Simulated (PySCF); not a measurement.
Spinor energies of Ac⁵³⁺ (actinium, charge +53)

Start: [Kr]. Calculated with PySCF 2.14 in an even-tempered Gaussian basis (18 s from 3.6 bohr⁻², ratio 2.6; 16 p from 4.6 bohr⁻², ratio 2.6; 11 d from 4.6 bohr⁻², ratio 2.6; 5 f from 4.7 bohr⁻², ratio 2.8): generalised Hartree-Fock with the X2C-1e Hamiltonian and a Gaussian nucleus; spin-orbit coupling (SO) screened by Boettger's factors.

| spinor shell | electrons | ε, screened SO (eV) | weight of nominal j (screened SO) | rms radius, screened SO (bohr) |
| --- | --- | --- | --- | --- |
| 1s1/2 | 2 | -110231.4 | 1.000 | 0.0161 |
| 2s1/2 | 2 | -22853.9 | 1.000 | 0.0649 |
| 2p1/2 | 2 | -22101.0 | 1.000 | 0.0545 |
| 2p3/2 | 4 | -18842.1 | 1.000 | 0.0637 |
| 3s1/2 | 2 | -7814.6 | 1.000 | 0.163 |
| 3p1/2 | 2 | -7482.0 | 1.000 | 0.155 |
| 3p3/2 | 4 | -6701.3 | 1.000 | 0.172 |
| 3d3/2 | 4 | -6184.9 | 1.000 | 0.149 |
| 3d5/2 | 6 | -6023.0 | 1.000 | 0.154 |
| 4s1/2 | 2 | -3675.9 | 1.000 | 0.331 |
| 4p1/2 | 2 | -3520.2 | 1.000 | 0.326 |
| 4p3/2 | 4 | -3264.2 | 1.000 | 0.350 |

```
   quantity   screened SO
E (hartree)  -23629.36595
        M_J             0
       ⟨J²⟩         0.000
       ⟨L²⟩         0.183
       ⟨S²⟩         0.183
```

Breit and QED terms are absent; they matter most for the inner s and p1/2 levels.

Densities and radii are taken from the X2C orbitals without a picture-change correction, which distorts them close to the nucleus.

Timing: the PySCF run behind this took 14 s on one thread of Arm Neoverse V2. The host was shared with other jobs, which can slow a run. Work shared with other runs, such as the integrals, isn't counted.
